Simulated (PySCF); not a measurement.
Species: C4H3F2PSe.
Z-matrix (Å and degrees, GFN2-xTB geometry), rows numbered from 1:
```
F 
C   1  1.3311
C   2  1.3436  1  123.53
P   3  1.8034  2  108.75  1  -175.96
Se  4  2.0699  3  119.01  2   118.37
C   4  1.8362  3   89.92  2    -5.13
F   6  1.3257  4  122.89  3  -178.20
C   6  1.3393  4  111.50  3     4.92
H   3  1.0755  2  125.46  1    -2.77
H   4  1.4028  3  104.40  2  -106.97
H   8  1.0767  2  121.98  1    -0.40
```

Vertical excitations from PySCF (density fitting, frozen core in the response, grid level 2 and gas phase unless stated; continuum runs use non-equilibrium linear response for the excitations) on a GFN2-xTB geometry. Reference run:

| settings | S1, eV (f) | S2, eV (f) | S3, eV (f) | S4, eV (f) | S5, eV (f) | S6, eV (f) | T1, eV (Tamm–Dancoff) | mean α (au) |
| --- | --- | --- | --- | --- | --- | --- | --- | --- |
| CAM-B3LYP/def2-SVPD, full TDDFT, 8 singlets | 3.41 (0.000) | 3.54 (0.016) | 4.46 (0.040) | 5.20 (0.002) | 5.34 (0.004) | 5.36 (0.007) | 2.59 | 98.8 |

Task: What do these settings give: OPBE/def2-SVPD, full TDDFT, 25 singlets?

Result: 
```json
{"settings": "OPBE/def2-SVPD, full TDDFT, 25 singlets", "S1, eV (f)": "2.46 (0.002)", "S2, eV (f)": "2.54 (0.012)", "S3, eV (f)": "3.95 (0.025)", "S4, eV (f)": "4.80 (0.004)", "S5, eV (f)": "4.87 (0.000)", "S6, eV (f)": "4.96 (0.007)", "T1, eV (Tamm–Dancoff)": "2.20", "mean α (au)": "102.0"}
```

S1 moves by -0.95 eV (OPBE has no exact exchange, CAM-B3LYP range-separated exact exchange). States are counted by energy in each run and needn't keep their character from row to row.

Task: Give the leading configurations of S1 (H = HOMO, L = LUMO) and the HOMO–LUMO gap of each run.

Result: 
```csv
settings,S1 configurations (weight),S1 (eV),orbital gap (eV),S1 − gap (eV)
"CAM-B3LYP/def2-SVPD, full TDDFT, 8 singlets","H→L 0.64, H−1→L 0.33",3.41,6.43,-3.02
"OPBE/def2-SVPD, full TDDFT, 25 singlets","H→L 0.90, H−1→L 0.09",2.46,2.36,+0.10
```

 The CAM-B3LYP/def2-SVPD calculation is non-relativistic and has no spin–orbit coupling, an omission that weighs most on selenium.

Wall-clock times with 11 atoms in the input: TDDFT OPBE/def2-SVPD, 59 s on one thread of Arm Neoverse V1; TDDFT CAM-B3LYP/def2-SVPD, 68 s on one thread of Intel Xeon Platinum 8259CL. This isn't a like-for-like benchmark. The hosts were shared with other jobs, which can slow a run.
